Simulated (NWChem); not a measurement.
Species: CH7AlO3; SMILES of its parts O.[OH][Al]([CH3])[OH]

```xyz
12

Al    -0.0243     0.1683    -0.1118
C     -0.0349     2.0819     0.2984
H      0.2100     2.6930    -0.5963
H      0.6926     2.3553     1.0910
H     -1.0408     2.4020     0.6420
O      1.4496    -0.7670    -0.2663
H      2.3278    -0.3590    -0.2927
O     -1.3917    -0.5680    -0.9654
H     -1.3498    -0.8697    -1.8846
O     -0.7007    -0.9691     1.4161
H      0.0501    -1.6036     1.4442
H     -1.3309    -1.3616     0.7441
```
Atoms are numbered in this order, from 1.

Program: NWChem. Geometry optimised at PBE-D3(BJ)/def2-SVP; all other runs use it. Pople sets run with spherical d functions. Not confirmed as a minimum by frequencies. Vzz has the sign of the potential's second derivative.

```json
[
 {"quantity": "charge (e), Mulliken C2", "level": "B3LYP/def2-SVP", "value": "…"},
 {"quantity": "highest occupied level (eV)", "level": "HCTH/407/def2-SVP", "value": "…"},
 {"quantity": "isotropic polarisability (bohr³) at 589 nm", "level": "B3LYP/def2-SVP", "value": "44.4"},
 {"quantity": "Vzz O10 (a.u.)", "level": "Hartree-Fock/6-31G*", "value": "-1.344"},
 {"quantity": "dipole (D)", "level": "PBE-D3(BJ)/def2-SVP", "value": "1.49"}
]
```

Task: Fill in the missing entries.

Result: 
- charge (e), Mulliken C2, value: -0.35
- highest occupied level (eV), value: -6.31
